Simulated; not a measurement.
Problem. Db, 105 electrons, occupied as [Rn] 5f14 6d3 7s2. Method: Dirac Kohn-Sham, LDA (Slater exchange, Perdew-Wang correlation), spin-unpolarised, spherical densities, finite nucleus; open shells fill j = l - 1/2 first; Fermi nuclear charge, rms radius 5.96 fm (estimated from 0.836 A^(1/3) + 0.57 fm); computed with a radial shooting solver on a logarithmic mesh with Libxc functionals. Some entries of the table are withheld. Estimate them.

orbital,occ.,eigenvalue (Ry),r(max) (bohr)
1s1/2,2,-11830.36,0.006225
2s1/2,2,-2330.939,0.03913
2p1/2,2,-2263.964,0.02655
2p3/2,4,-1708.065,0.03735
3s1/2,2,-612.3041,0.1116
3p1/2,2,-580.2800,0.1022
3p3/2,4,-447.8871,0.1233
3d3/2,4,-397.4113,0.09368
3d5/2,6,-373.0226,0.09903
4s1/2,2,-167.7139,0.2472
4p1/2,2,-152.4455,0.2417
4p3/2,4,-115.7114,0.2811
4d3/2,4,(1),0.2672
4d5/2,6,(2),0.2778
4f5/2,6,-53.69786,0.2293
4f7/2,8,-51.89491,0.2338
5s1/2,2,-40.15782,0.4974
5p1/2,2,-33.60676,0.5046
5p3/2,4,-23.61547,0.5814
5d3/2,4,(3),0.6087
5d5/2,6,(4),0.6320
6s1/2,2,-6.06614,1.025
6p1/2,2,-3.98445,1.095
6p3/2,4,-2.32034,1.312
5f5/2,6,-1.77511,0.7162
5f7/2,8,-1.52981,0.7315
7s1/2,2,-0.46249,2.653
6d3/2,3,-0.25225,1.776
6d5/2,0,-0.17233,1.920

Solution. 
(1) 4d3/2 eigenvalue (Ry): -91.68425
(2) 4d5/2 eigenvalue (Ry): -85.37296
(3) 5d3/2 eigenvalue (Ry): -14.03863
(4) 5d5/2 eigenvalue (Ry): -12.58363

The calculation behind this took 0.21 s on one thread (processor not recorded).
